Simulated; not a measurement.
Reactions of `C#[C][AlH][CH2]C`.

Program: an electronic-structure code. Geometries: PBE0-D4/def2-TZVP. ΔE: electronic, gas phase. CCSD(T)/CBS is the MP2 limit (def2-TZVPP, def2-QZVPP) plus CCSD(T) − MP2 in def2-TZVPP, frozen cores. This one scheme is used for every species. For Se outer-core shells are correlated without core-valence functions, which leaves a few kJ/mol of doubt a bond. Scalar relativity is left out up to krypton. Each species was taken in one conformer, which may not be the lowest.

(1) Order these by ΔE at CCSD(T)/CBS, lowest first. (Best estimate.)
A. `C#[C][AlH][CH2]C` + `C[SeH]` → dimethyl selenide + `C#[C][AlH][CH3]`
B. `C#[C][AlH][CH2]C` + `BO` → `BOCC` + `C#[C][AlH2]`
C. `C#[C][AlH][CH2]C` + `N[SiH3]` → `C#CN[SiH3]` + `C[CH2][AlH2]`
D. `C#[C][AlH][CH2]C` + `C=CCC` → `C#[C][AlH2]` + `C=CC(C)CC`
E. `C#[C][AlH][CH2]C` → `C#[C][Al]([CH3])[CH3]`
F. `C#[C][AlH][CH2]C` + `[NH2][AlH][SiH3]` → `C[CH2][AlH][AlH][SiH3]` + `C#CN`

Largest T1 diagnostic: 0.014, for `BO`.

Answers

(1) E (-0.66 eV), A (-0.20 eV), D (+0.23 eV), B (+0.68 eV), C (+1.30 eV), F (+2.35 eV).

Wall-clock times of runs on species here: PBE0-D4/def2-TZVP vibrational analysis (13 runs), 13 s to 2.8 min each. They ran on 2 to 4 threads of various AMD EPYC and Arm Neoverse processors (where recorded). Some shared hosts; development build.
